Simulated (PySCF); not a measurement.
Al2(mu-F)2(Br)4 (Al₂Br₄F₂), SMILES [Br][Al]([Br])[F].[F][Al]([Br])[Br] (of the two monomers; the molecule is their bridged dimer), neutral, multiplicity 1.

The structure is a stationary point at B3LYP-D3(BJ)/def2-SVP. The isomer is the one that the SMILES or the coordinates give; other isomers of the formula were not compared.

All values below come from PBE/def2-SVP (PySCF).

Symmetry labels are those of the subgroup D2h that the program uses (full group D2h).

Computed valence orbital energies around the gap with their symmetry:
```
orbital  symmetry  energy (eV)
-------  --------  -----------
HOMO−7         Ag        -8.04
HOMO−6        B3u        -8.00
HOMO−5        B2g        -7.87
HOMO−4        B1u        -7.83
HOMO−3         Au        -7.65
HOMO−2        B1g        -7.62
HOMO−1        B2u        -7.53
HOMO          B3g        -7.44
LUMO           Ag        -1.95
LUMO+1        B3u        -1.07
LUMO+2        B1u        -0.99
LUMO+3        B2g        -0.17
```
